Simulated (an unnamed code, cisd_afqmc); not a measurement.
Species: H$_{5}$BO, charge 0, singlet. H5BO (SMILES B.O).
B3LYP-D3(BJ)/def2-TZVP minimum from the unnamed code:
```xyz
7

B      0.8748     0.0604     0.3811
H      1.2397    -1.0819     0.3900
H      1.4035     0.7724    -0.4341
H      0.6643     0.5598     1.4508
O     -0.7323    -0.1051    -0.2346
H     -0.6919    -0.4830    -1.1230
H     -1.1316     0.7714    -0.3124
```
Charge 0, spin multiplicity 1.

Atomisation energy term by term, kcal/mol (programs: unnamed code, cisd_afqmc). Open shells are spin-unrestricted; no spin-orbit coupling. Correlated methods leave the cores frozen. Rows without X2C or -DK are non-relativistic. AFQMC/CISD: phaseless, guided by CISD from CCSD amplitudes; bars are statistical, one sigma. Outlying blocks are dropped, and bars are widened where a walk drifts. Over all cases where full CI ran beside it in this data, AFQMC minus full CI had a median of +0.1 mEh and passed +0.4 mEh in a tenth of the cases. CBS(X,Y): correlation extrapolated as X^-3, Hartree-Fock from the larger set (Q,5: extrapolated as (X+1)exp(-9√X)). A bracket is a step between two methods taken in the basis named. 'core' is core correlation in cc-pwCVTZ, 'X2C' scalar relativity in cc-pVTZ-DK, both at CCSD(T). Where a partner has so few electrons that a lower coupled-cluster level is exact, that level stands in.

```tsv
term	basis	kcal/mol
Hartree-Fock	CBS(cc-pVQZ,cc-pV5Z)	393.34
CCSD correlation	CBS(cc-pVQZ,cc-pV5Z)	128.43
(T)	CBS(cc-pVQZ,cc-pV5Z)	5.72
CCSDT(Q) - CCSD(T)	cc-pVTZ	0.11
core correlation	cc-pwCVTZ	1.61
scalar relativity	X2C, cc-pVTZ-DK	-0.38
sum: De		528.8
```

The step beyond CCSD(T) by other levels: AFQMC/CISD in cc-pVDZ 0.02 ± 0.19; CCSDT(Q) in cc-pVDZ 0.36 kcal/mol.
